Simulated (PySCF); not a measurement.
Computed magnetic data of one metal complex (SC-NEVPT2 in the d shell, PySCF, with spin-orbit coupling):

| T / K | χT / cm³ K mol⁻¹ | μeff / μB |
| --- | --- | --- |
| 2 | 0.124 | 0.99 |
| 5 | 0.309 | 1.57 |
| 10 | 0.609 | 2.21 |
| 20 | 1.003 | 2.83 |
| 30 | 1.159 | 3.04 |
| 50 | 1.259 | 3.17 |
| 75 | 1.305 | 3.23 |
| 100 | 1.334 | 3.27 |
| 150 | 1.378 | 3.32 |
| 200 | 1.405 | 3.35 |
| 250 | 1.418 | 3.37 |
| 300 | 1.421 | 3.37 |

Powder magnetisation at 2 K: 0.06 μB at 0.5 T, 0.11 μB at 1 T, 0.22 μB at 2 T, 0.33 μB at 3 T, 0.53 μB at 5 T, 0.72 μB at 7 T.

**Question.** Which of these complexes, all computed at model or optimised geometries, gave the data?
A. [Ti(NH3)5]2+ (d2, trigonal bipyramidal)
B. [V(CN)6]3- (d2, octahedral)
C. [Ni(H2O)6]2+ (d8, octahedral)
D. [Cr(CN)6]4- (d4, octahedral)

**Answer.** D. [Cr(CN)6]4- (d4, octahedral) has NEVPT2: 2S+1 = 3, 3.37 μB at 300 K, 2.21 μB at 10 K, 0.72 μB at 7 T. The others: [Ni(H2O)6]2+ (d8, octahedral) has NEVPT2: 2S+1 = 3, 3.25 μB at 300 K, 3.17 μB at 10 K, 2.22 μB at 7 T; [V(CN)6]3- (d2, octahedral) has NEVPT2: 2S+1 = 3, 2.77 μB at 300 K, 1.19 μB at 10 K, 0.61 μB at 7 T; [Ti(NH3)5]2+ (d2, trigonal bipyramidal) has NEVPT2: 2S+1 = 3, 2.86 μB at 300 K, 2.73 μB at 10 K, 1.89 μB at 7 T.

The d shell alone is too small an active space for [V(CN)6]3- (an active orbital has only 0.69 squared overlap with the free ion's shell): its levels, fitted parameters, g values and moments show what this model gives and aren't sound predictions.

On [Cr(CN)6]4-: An active orbital has only 0.73 squared overlap with the free ion's shell, so the metal shell alone is a small active space here.

Time and hardware: 4 timed runs behind this (inputs of 13 to 21 atoms) took 28 to 33 s of wall time each, on one thread of various Arm Neoverse and Intel Xeon processors. The hosts were shared with other jobs.
